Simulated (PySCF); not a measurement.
# From a computed spectrum to the compound

A species of 7 atoms with charge 0 has these harmonic modes (PBE0, small Gaussian bases with core potentials, PySCF 2.14.0):

```csv
cm⁻¹,km/mol,symmetry
8,11.0,a1
67,0.0,a2
67,0.2,b2
74,32.3,b1
75,31.0,a1
223,1.9,a1
252,188.8,b2
522,0.0,a2
522,0.2,b2
524,16.6,a1
524,16.8,b1
938,9.7,b2
941,0.0,a1
2104,3542.3,b2
2129,52.1,a1
```

Problem. Which species is it, and in which structure?

Solution. Tm(NCS)2 (singlet in the valence; each metal's 4f electrons, 13 of them, lie in its core potential, out of spins and levels):
```xyz
7

Tm    0.0000    0.0000   -0.2358
N     2.2802    0.0000    0.0676
C     3.4649    0.0000    0.2537
S     5.0380    0.0000    0.4980
N    -2.2802    0.0000    0.0676
C    -3.4649    0.0000    0.2537
S    -5.0380    0.0000    0.4980
```
Ideal gas at 298.15 K and 1 bar: S = 435.7 J/(mol K), Cp = 113.3 J/(mol K), H − H(0 K) = 25.7 kJ/mol (rigid rotor, harmonic modes, spin degeneracy alone, that of the 4f electrons in the core included; the modes under 60 cm⁻¹ make these uncertain). An lcecp potential fixes the number of 4f electrons, so in runs with it no electron can move into or out of that shell.
 The answer isn't unique; the calculation gave this one.

Time and hardware: the PySCF run behind this (7 atoms in its input) took 93 s (wall time) on 2 threads of Arm Neoverse V1. The host was shared with other jobs, which can slow a run.
